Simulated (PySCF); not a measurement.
Molecule: `[SH][GeH2][C](C)=S`, C2H6GeS2.

Mapped SMILES: `[CH3:1][C:2](=[S:3])[GeH2:4][SH:5]`. Each H is labelled by its parent atom.

Geometry PBE0-D3(BJ)/def2-SVP throughout; GIAO in PySCF 2.14, gas phase, one conformer, non-relativistic; equivalent atoms averaged; basis pcSseg-1.

Question: How do the absolute shieldings σ depend on the functional? (ppm; last column core-seconds on 1 thread of an Arm Neoverse V1, shared host; the GGAs took longer than the global hybrids here, which isn't the general rule, and the cause wasn't traced)

Answer: 
```
functional                    kind      C2     C1       S3     S5     Ge4  H(Ge4)  H(C1)  H(S5)  core-s
        HF            Hartree–Fock  -145.2  148.5   -732.2  779.2  1601.6   26.93  28.25  31.38     8.7
       LDA                     LDA  -144.5  129.1   -954.3  666.4  1354.3   25.28  27.07  29.84      18
       PBE                     GGA  -133.6  130.4   -861.0  672.6  1391.3   25.96  27.51  30.58      21
      BLYP                     GGA  -142.4  126.6   -874.4  646.5  1366.2   26.21  27.74  30.97      21
      BP86                     GGA  -133.6  129.9   -852.8  668.3  1382.9   25.98  27.57  30.64      21
      OPBE                     GGA  -111.7  137.0   -785.1  697.5  1420.6   26.12  27.50  30.57      20
       KT2                     GGA  -109.6  134.9   -697.1  694.1  1453.5   25.98  27.58  30.52      21
       KT3                     GGA  -107.2  135.7   -692.0  689.5  1450.7   26.38  27.76  30.88      20
     B97-D                     GGA  -123.8  131.5   -791.6  663.9  1386.5   26.23  27.78  30.88      21
     B3LYP           global hybrid  -144.9  131.5   -882.8  683.2  1412.6   26.31  27.81  31.04      14
      PBE0           global hybrid  -136.9  136.1   -868.7  714.4  1448.3   26.15  27.64  30.73      14
  mPW1PW91           global hybrid  -138.1  135.3   -871.1  709.4  1441.4   26.21  27.70  30.82      14
      WP04           global hybrid  -149.2  125.5   -868.0  643.7  1393.3   27.01  28.12  31.49      14
     B97-2           global hybrid  -129.0  136.3   -818.8  706.7  1440.2   26.31  27.77  30.89      14
 BHandHLYP           global hybrid  -147.1  138.1   -856.5  724.5  1483.9   26.51  27.94  31.14      14
 CAM-B3LYP  range-separated hybrid  -149.8  135.7   -943.5  710.1  1429.7   26.30  27.81  31.04      20
   wB97X-D  range-separated hybrid  -142.4  136.8   -906.5  722.6  1444.9   26.34  27.80  31.01      21
   LC-wPBE  range-separated hybrid  -147.3  141.9  -1008.6  746.7  1454.0   26.36  27.79  30.93      30
```

Question: Which nucleus moves most, in ppm?

Answer: S3 (thione sulfur): from -1008.6 ppm with LC-wPBE to -692.0 ppm with KT3. The smallest spread is 1.18 ppm, at H(C1). Proton shifts span only some 12 ppm, so a few tenths of a ppm matter as much there as several ppm in carbon.

Relativistic effects, spin–orbit coupling among them, are left out; they matter for Ge and for the light atoms bonded to it.
